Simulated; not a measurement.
Compare A (`[SiH3][CH](S)[GaH2]`) with its isomer B (`[CH3][GaH][SiH2]S`).

Computed with an electronic-structure code on PBE0-D4/def2-TZVP structures; ΔE is electronic, products minus reactants. CBS: MP2 limit from def2 TZ/QZ plus the TZ coupled-cluster correction, frozen cores. DFT in def2-TZVPP. B3LYP here is the variant with VWN-RPA as its local correlation; programs differ in this. For Ga outer-core shells are correlated without core-valence functions, which leaves a few kJ/mol of doubt a bond. Scalar relativity is left out up to krypton. Each species was taken in one conformer, which may not be the lowest. Close contacts that the SMILES don't draw, and that count in the energies: Ga···S 2.58 Å in `[SiH3][CH](S)[GaH2]`; S···Ga 2.84 Å in `[CH3][GaH][SiH2]S`.

A:

```xyz
11

Si   -0.1397    1.1184   -1.2841
C    -0.4046   -0.3586   -0.1817
S    -1.1427    0.1476    1.4269
Ga    1.1335   -0.9591    0.9254
H     0.6353    0.6758   -2.4733
H    -1.4191    1.7291   -1.7413
H     0.6338    2.1505   -0.5441
H    -1.0318   -1.1117   -0.6562
H    -1.5801   -1.0605    1.8249
H     2.2802    0.0690    1.1768
H     1.0352   -2.4005    1.5267
```

B:

```xyz
11

C    -1.619    1.241   -0.299
Ga    0.240    0.825    0.191
Si    1.280   -1.099   -0.705
S     0.356   -1.841    1.173
H    -2.212    1.465    0.589
H    -2.085    0.417   -0.840
H    -1.633    2.123   -0.945
H     1.046    1.572    1.315
H     2.724   -1.459   -0.701
H     0.587   -1.907   -1.744
H     1.316   -1.337    1.968
```

Q: Which isomer does CCSD(T)/CBS put lower? Give the gap. (Best estimate.)

A: Computed: B, by 25.0 kcal/mol.

Q: Give E(B) − E(A) in kcal/mol with B3LYP, PBE-D4, r2SCAN-D4, CCSD/def2-TZVPP, PBE0-D4, ωB97M-V, MP2/def2-TZVPP. (Best estimate.)

A: Computed: B3LYP -27.5, PBE-D4 -28.1, r2SCAN-D4 -27.2, CCSD/def2-TZVPP -25.3, PBE0-D4 -27.7, ωB97M-V -25.3, MP2/def2-TZVPP -24.4. None reverses the order clearly.

Largest T1 diagnostic: 0.013.

The D4 term adds +1.1 kcal/mol with B3LYP and +0.5 kcal/mol with PBE0; it sums over pairs of atoms, weighted by their polarisabilities, and B3LYP, whose exchange is more repulsive, gets the larger term.

Wall-clock times of runs on species here (11 atoms): PBE-D4/def2-TZVPP single point (2 runs), 1.6 to 2.4 s each; PBE0-D4/def2-TZVPP single point (2 runs), 2.4 to 3.3 s each; B97M-V/def2-TZVPP single point, 5 s; wB97M-V/def2-TZVPP single point (2 runs), 7.5 to 12 s each; CCSD(T)/def2-TZVPP single point (2 runs), 45 s to 2.3 min each; PBE0-D4/def2-TZVP vibrational analysis, 1.7 min. They ran on 4 threads of Arm Neoverse V2 or Intel Xeon 6975P-C. The hosts were shared, so the times are rough. The program was a development build.
